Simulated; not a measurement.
Reactions of `F[SiH2][CH2][GeH3]`.

Calculated with an electronic-structure code (gas phase, PBE0-D4/def2-TZVP geometries, no zero-point term in ΔE). CBS: MP2 limit from def2 TZ/QZ plus the TZ coupled-cluster correction, frozen cores. This one scheme is used for every species. For Ga, Ge outer-core shells are correlated without core-valence functions, which leaves a few kJ/mol of doubt a bond. Scalar relativity is left out up to krypton. Each species was taken in one conformer, which may not be the lowest. Close contacts that the SMILES don't draw, and that count in the energies: B···O 1.95 Å in `O=CB[SiH2]F`; N···B 1.93 Å in `BB1C=NC1`; N···B 2.03 Å in `FB1C=NC1`.

```
                                                                                    reaction  CCSD/CBS(def2) (kJ/mol)  HF/CBS(def2) (kJ/mol)
                           `F[SiH2][CH2][GeH3]` + `OC1=CC1` → `[GeH3][C]1=CC1` + `OC[SiH2]F`                       36                     30
                   `F[SiH2][CH2][GeH3]` + `O[SiH]1CB1Cl` → `ClB1C[SiH]1[GeH3]` + `OC[SiH2]F`                      176                    176
                                 `F[SiH2][CH2][GeH3]` + CH₃NH₂ → `CN[CH2][GeH3]` + `F[SiH3]`                       91                     85
                           `F[SiH2][CH2][GeH3]` + `O=CNCF` → `FCN[SiH2]F` + `O=C[CH2][GeH3]`                      -13                    -14
                             `F[SiH2][CH2][GeH3]` + `O=CBF` → `O=CB[SiH2]F` + `F[CH2][GeH3]`                      289                    307
                       `F[SiH2][CH2][GeH3]` + `BB1C=NC1` → `B[SiH2][CH2][GeH3]` + `FB1C=NC1`                       16                      8
                            `F[SiH2][CH2][GeH3]` + `NB(O)F` → `OB(F)[NH][GeH3]` + `C[SiH2]F`                      -22                    -35
`F[SiH2][CH2][GeH3]` + `[CH3][Ga]([CH3])[OH]` → `O[SiH2][CH2][GeH3]` + `[CH3][Ga]([CH3])[F]`                       13                      6
                         `F[SiH2][CH2][GeH3]` + `O[SiH2]S` → `O[SiH2][S][GeH3]` + `C[SiH2]F`                      -54                    -61
                        `F[SiH2][CH2][GeH3]` + `C=C1CS1` → `[GeH3]/[CH]=C1\CS1` + `C[SiH2]F`                       -4                     -5
```

Question: Give the CCSD(T)/CBS values in the same order. (An estimate is asked.)

Answer: the program gave: 37, 175, 91, -11, 283, 18, -21, 14, -55, -5 kJ/mol.

Largest T1 diagnostic: 0.019, for `O=CB[SiH2]F`.

Wall-clock times of runs on species here (5 to 13 atoms): PBE0-D4/def2-TZVP relaxation (28 runs), 2.8 to 81 s each; PBE0-D4/def2-TZVP vibrational analysis (20 runs), 7.5 s to 4.9 min each. They ran on 2 to 4 threads of various AMD EPYC, Arm Neoverse and Intel Xeon processors (where recorded). Some hosts were shared with other jobs. The program was a development build.
